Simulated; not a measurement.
Coupled-cluster diagnostics for `Sc1ccc(-c2ccc(-c3ccccc3)cc2)cc1`.

Geometry of the singlet (r2SCAN-D4/def2-SVP):

```
atom    x (Å)    y (Å)    z (Å)
  S1   0.7114   1.4822   7.0655
  C2   0.5591   1.0712   5.3520
  C3   0.7892  -0.2181   4.8451
  C4   0.6481  -0.4729   3.4824
  C5   0.2715   0.5381   2.5785
  C6   0.1187   0.2591   1.1356
  C7  -0.8608   0.9149   0.3652
  C8  -1.0082   0.6491  -0.9938
  C9  -0.1814  -0.2830  -1.6491
 C10  -0.3385  -0.5654  -3.0930
 C11   0.7802  -0.8399  -3.9033
 C12   0.6312  -1.1063  -5.2652
 C13  -0.6393  -1.1054  -5.8493
 C14  -1.7597  -0.8352  -5.0575
 C15  -1.6113  -0.5676  -3.6957
 C16   0.7997  -0.9369  -0.8799
 C17   0.9453  -0.6733   0.4797
 C18   0.0441   1.8251   3.1033
 C19   0.1855   2.0931   4.4622
 H20   1.0856   0.2550   7.4862
 H21   1.0699  -1.0327   5.5195
 H22   0.8061  -1.4917   3.1169
 H23  -1.5327   1.6321   0.8455
 H24  -1.7694   1.1880  -1.5653
 H25   1.7812  -0.8154  -3.4629
 H26   1.5157  -1.3068  -5.8773
 H27  -0.7558  -1.3145  -6.9166
 H28  -2.7596  -0.8421  -5.5017
 H29  -2.4971  -0.3851  -3.0804
 H30   1.4483  -1.6792  -1.3541
 H31   1.7299  -1.1871   1.0429
 H32  -0.2217   2.6434   2.4279
 H33   0.0148   3.1069   4.8366
```

Correlated methods freeze 23 core orbitals.

(1) Estimate the CCSD(T) correlation energy, the shares of MP2 and (T), T1 and the reference's ⟨S²⟩ for: charge 0, singlet, own geometry in def2-SVP; and the rough time on 2 threads of AMD EPYC 7R13 on a shared host and a share (18 GiB) of an NVIDIA H100 80GB HBM3.

## Answers

(1) 
```json
{"state": "charge 0, singlet, own geometry", "basis": "def2-SVP", "correlation (eV)": "-73.064", "MP2 share (%)": "91.9", "(T) share (%)": "4.5", "T1": "0.011", "⟨S²⟩ (pure)": "0.00 (0.00)", "wall time": "37 s", "remarks": "restricted SCF unstable"}
```
Customary marks for T1 are 0.02 (closed shells), 0.045 (open shells) and about 0.05 (3d metals). T1 stays under 0.02 throughout.
